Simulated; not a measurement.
Reaction (formal exchange of groups at the Si–N bond): `F[SiH2]NC[SiH3]` + `F[SiH2]F` → `F[SiH2][SiH](F)F` + `NC[SiH3]`

Computed with an electronic-structure code on PBE0-D4/def2-TZVP structures; ΔE is electronic, products minus reactants. CBS: MP2 limit from def2 TZ/QZ plus the TZ coupled-cluster correction, frozen cores. This one scheme is used for every species. DFT in def2-TZVPP. B3LYP here is the variant with VWN-RPA as its local correlation; programs differ in this. Each species was taken in one conformer, which may not be the lowest.

`F[SiH2]NC[SiH3]`:

Cartesian coordinates in Å:
```
F 1.893 1.321 1.482
Si 0.605 0.391 1.702
N -0.692 0.719 0.659
C -0.803 0.419 -0.758
Si 0.187 -1.059 -1.399
H 1.078 -0.992 1.468
H 0.133 0.646 3.080
H -1.350 1.420 0.964
H -0.518 1.277 -1.384
H -1.847 0.194 -1.009
H -0.203 -2.317 -0.713
H -0.134 -1.168 -2.847
H 1.650 -0.850 -1.244
```

`F[SiH2]F`:

Z-matrix (Å, degrees):
```
Si
F 1 1.586
F 1 1.586 2 108.0
H 1 1.474 2 108.5 3 117.4
H 1 1.474 2 108.5 3 -117.4
```

`F[SiH2][SiH](F)F`:

Z-matrix (Å, degrees):
```
Si
Si 1 2.355
F 1 1.604 2 108.5
H 1 1.484 2 111.1 3 -119.4
H 1 1.485 2 110.4 3 118.4
F 2 1.594 1 107.5 3 -175.8
F 2 1.591 1 109.8 3 67.6
H 2 1.481 1 116.5 3 -54.8
```

`NC[SiH3]`:

Cartesian coordinates in Å:
```
N -0.378 -0.122 -1.461
C -0.164 0.649 -0.242
Si 0.203 -0.507 1.199
H 0.457 -0.634 -1.716
H -0.608 0.480 -2.241
H -1.088 1.184 0.004
H 0.626 1.414 -0.307
H 1.360 -1.379 0.851
H -0.967 -1.370 1.502
H 0.558 0.284 2.410
```

```csv
level,ΔE (kJ/mol),difference from CCSD(T)/CBS
r2SCAN-D4,90.1,-6.5
PBE0-D4,83.0,-13.6
B3LYP-D4,91.6,-5.0
PBE0,79.7,-16.9
B3LYP,85.6,-11.0
HF/def2-TZVPP,98.2,1.6
SCS-MP2/def2-TZVPP,104.4,7.8
HF/def2-QZVPP,99.1,2.5
SCS-MP2/def2-QZVPP,103.9,7.3
CCSD/CBS(def2),96.3,-0.3
CCSD(T)/CBS,96.6,0
```

Largest T1 diagnostic among the species: 0.012.

From PBE to PBE0 (25 % exact exchange), in def2-TZVPP and without D4, ΔE moves by +7.3 kJ/mol. The D4 term adds +6.0 kJ/mol with B3LYP and +3.4 kJ/mol with PBE0; it sums over pairs of atoms, weighted by their polarisabilities, and B3LYP, whose exchange is more repulsive, gets the larger term.

CCSD(T)/CBS has its own doubt, a few kJ/mol and more with outer-core shells, so smaller differences from it don't rank the levels.

Wall-clock times of runs on species here (5 to 13 atoms): PBE0-D4/def2-TZVPP single point (4 runs), 0.6 to 2.2 s each on 2 to 4 threads; r2SCAN-D4/def2-TZVPP single point (4 runs), 1.1 to 3.9 s each on 2 to 4 threads; CCSD(T)/def2-QZVPP single point, 11 s on 4 threads; MP2/def2-QZVPP single point (3 runs), 9.5 to 27 s each on 2 to 4 threads; CCSD(T)/def2-TZVPP single point (4 runs), 1.7 to 86 s each on 2 to 4 threads; PBE0-D4/def2-TZVP vibrational analysis (3 runs), 4.1 to 81 s each on 2 to 4 threads. They ran on various AMD EPYC, Arm Neoverse and Intel Xeon processors. The hosts were shared, so the times are rough. The program was a development build.
